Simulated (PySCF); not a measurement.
C$_{3}$H$_{5}$O, charge -1, singlet, at a GFN2-xTB geometry; HF/6-31G*, IEF-PCM(water) in PySCF.

This input is right and runs as meant.

The PySCF input:
```python
from pyscf import gto, scf, solvent

mol = gto.M(
    atom='''
O    -0.676534    0.120809    1.218495
C    -0.061269    0.128940    0.108473
C     0.326122    1.211839   -0.611460
C     0.290182   -1.256711   -0.499632
H     0.903076   -1.822173    0.205539
H     0.125148    2.217325   -0.269084
H     0.850117    1.122950   -1.554894
H     0.830138   -1.163729   -1.442472
H    -0.626420   -1.825252   -0.671333
''',
    basis='6-31g*',
    charge=-1,
    spin=0,
    verbose=4,
)

mf = scf.RHF(mol)
mf = mf.PCM()
mf.with_solvent.method = 'IEF-PCM'
mf.with_solvent.eps = 78.3553
mf.kernel()
```

It converges to -191.43230 Eh.

Edit:
```diff
 mf.with_solvent.method = 'IEF-PCM'
-mf.with_solvent.eps = 78.3553
+mf.with_solvent.eps = 1.78
 mf.kernel()
```

Q: What does the program do after this edit?

A: The optical dielectric constant of water was typed for the static one. The run ends without an error, but with the wrong result: -191.37039 Eh against -191.43230 Eh for the correct input (38.84 kcal/mol).

Edit:
```diff
 mf.with_solvent.method = 'IEF-PCM'
-mf.with_solvent.eps = 78.3553
+mf.with_solvent.eps = 'water'
 mf.kernel()
```

Q: What happens when this is run?

A: Eps was given the solvent's name. The program stops before any SCF cycle: `TypeError: unsupported operand type(s) for -: 'str' and 'float'`.
